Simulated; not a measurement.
Series: M6O4(OH)4(formate)12 clusters. Gas-phase values, no solvent. Each species was relaxed from one start; no search for lower structures was made at this level. Multiplicities of some members were assumed. In the def2 sets, heavy atoms carry core potentials.

The HOMO–LUMO gap from two functionals at the same geometries (PBE-D3(BJ)/def2-SVP), both: PBE-D3(BJ)/def2-SVP and B3LYP-D3(BJ)/def2-SVP. B3LYP has the VWN-RPA correlation part, as in Gaussian.

```json
[
 {"species": "Zr6 (Zr6O4(OH)4(HCO2)12)", "PBE-D3(BJ)/def2-SVP (eV)": "3.95", "B3LYP-D3(BJ)/def2-SVP (eV)": "6.00"},
 {"species": "Hf6 (Hf6O4(OH)4(HCO2)12)", "PBE-D3(BJ)/def2-SVP (eV)": "4.08", "B3LYP-D3(BJ)/def2-SVP (eV)": "6.15"},
 {"species": "Zr3Hf3, Hf on one face (Zr3Hf3O4(OH)4(HCO2)12, Hf on one face)", "PBE-D3(BJ)/def2-SVP (eV)": "4.01", "B3LYP-D3(BJ)/def2-SVP (eV)": "6.07"},
 {"species": "Zr5Ti (Zr5TiO4(OH)4(HCO2)12)", "PBE-D3(BJ)/def2-SVP (eV)": "3.05", "B3LYP-D3(BJ)/def2-SVP (eV)": "4.88"},
 {"species": "Zr4Hf2, Hf opposite (Zr4Hf2O4(OH)4(HCO2)12, Hf opposite)", "PBE-D3(BJ)/def2-SVP (eV)": "3.99", "B3LYP-D3(BJ)/def2-SVP (eV)": "6.05"}
]
```

Over these rows, drawn at random from the members with no instability flagged (it was tested for open shells, ions and some series alone), PBE minus B3LYP-D3(BJ): mean -2.01 eV, from -2.08 eV to -1.83 eV.
